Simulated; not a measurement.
These are the eigenvalues of the occupied orbitals of an atom or ion with whole-number occupations (eV). Calculated with a radial shooting solver on a logarithmic mesh with Libxc functionals: scalar-relativistic Kohn-Sham, BLYP, spin-polarised, spherical densities, finite nucleus; Fermi nuclear charge, rms radius of each element as measured or else 0.836 A^(1/3) + 0.57 fm.

orbital  eigenvalue
1s up     -109667.8
1s down   -109667.8
2s up     -22420.69
2s down   -22417.67
2p up     -19267.49
2p down   -19264.92
3s up     -7497.269
3s down   -7495.670
3p up     -6607.527
3p down   -6605.739
3d up     -5819.056
3d down   -5816.444
4s up     -3491.403
4s down   -3483.236
4p up     -3163.687
4p down   -3155.611
4d up     -2850.870

Which element is it, and in what charge state? The configuration may be excited. Open shells, if any, are filled with parallel spins first.

Answer. Z = 89, actinium, charge +51: Ac51+ in [Kr] 4d2. The list shows which subshells hold electrons but not how many an open one holds; the 1s level, -4030.2 hartree, gives Z - s = 89.8 by -(Z - s)^2/2, which with screening and relativity narrows Z to a few neighbours, and the depths of the outer levels then fix element, charge and occupations together.

The run behind this took 0.18 s (wall time) on one thread (processor not recorded).
